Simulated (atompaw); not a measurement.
# PBE PAW (atompaw) dataset for Ba, scalar-relativistic all-electron reference.

The input file (atompaw 4.2.0.5):

```
Ba 56
GGA-PBE scalarrelativistic loggrid 2001 logderivrange -4 5 226
6 6 5 0 0 0
6 1 0
5 2 0
0 0 0
c
c
c
c
v
v
c
c
c
v
v
c
c
v
2
3.00 2.30 2.65 2.30
n
n
y
0.95
n
custom rrkj gramschmidtortho sinc
3 0 troulliermartins
2.30
3.00
2.05
2.65
1.15
1.15
PWSCFOUT
UPFDX 0.0125d0 UPFXMIN -7.d0 UPFZMESH 56.d0
END
```

Command:

```bash
atompaw < Ba.input > Ba.log
```

The program printed (summary file):

```
[... start of the log left out ...]
   Valence                  :     -436.03567968912074

 PAW parameters:
       lmax =            2
         rc =    3.0123612551233894
        irc =         1512
   rc_shape =    2.3035917732582263
    rc_vloc =    2.6519724087971905
    rc_core =    2.3035917732582263
   Vloc: Norm-conserving Troullier-Martins with l= 3;e=   0.0000E+00
   Projector type: RRKJ pseudization + Gram-Schmidt ortho.
   Sinc^2 compensation charge shape zeroed at   2.3036E+00

 Number of basis functions     6
 No.   n  nodes  l      Energy         Cp coeff         Occ
  1    5    4    0   -0.2475035E+01  0.1000000E+01  0.2000000E+01
  2    6    5    0   -0.2374006E+00 -0.3058924E-01  0.2000000E+01
  3    5    3    1   -0.1377107E+01  0.1000000E+01  0.6000000E+01
  4    6    4    1   -0.9136857E-01 -0.4534181E-01  0.0000000E+00
  5    5    2    2   -0.1483609E+00  0.1000000E+01  0.0000000E+00
  6  999    3    2    0.9500000E+00  0.2842869E-01  0.0000000E+00

 Eigenvalues of overlap operator (in the basis of projectors):
    1       -1.02308524E+01
    2        6.30315166E-03
    3        1.35401971E-02
    4        3.99737167E-01
    5        1.37493035E+00
    6        6.26799868E+00

The overlap operator has at least one negative eigenvalue!
It might be not positive definite...
Program is stopping.
This probably means that your projectors are too similar
or that your PAW basis is incomplete.
Advice: try to change your input parameters (f.i. : reference energies).
```

The run stopped because the overlap operator built from these waves and projectors is not positive definite.

The run took about 6.6 s on one core of a shared server CPU.
